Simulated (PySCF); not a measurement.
## Finite-field polarisability of Sb⁺ (antimony, charge +1)

[Kr] 4d10 5s2 5p2, high-spin 3P determinant. All numbers are calculated (PySCF 2.14, scalar relativity by spin-free X2C-1e, in aug-cc-pVTZ-DK3). Frozen: [Kr] 4d10. Energy changes in a uniform field (μhartree):

```
axis  F (au)        HF       MP2      CCSD   CCSD(T)
   x  0.0029  -101.918  -100.902  -100.737  -100.755
   x  0.0058  -407.738  -403.680  -403.019  -403.089
   y  0.0027   -96.577   -95.775   -95.707   -95.742
   y  0.0054  -386.480  -383.273  -382.998  -383.138
```

By symmetry the remaining axis equals y.

(1) Derive α along x at CCSD(T) from the two fields.

(2) And the mean polarisability at each level?

Results:

(1) With ΔE = −αF²/2 − γF⁴/24, α = −(16 ΔE(F) − ΔE(2F))/(6F²) = 23.96 bohr³.

(2) The components xx, yy, zz at CCSD(T) are 23.96, 26.26, 26.26, the third axis being equal by symmetry to one of the two computed. Means: HF 25.74, MP2 25.51, CCSD 25.49, CCSD(T) 25.49 bohr³.
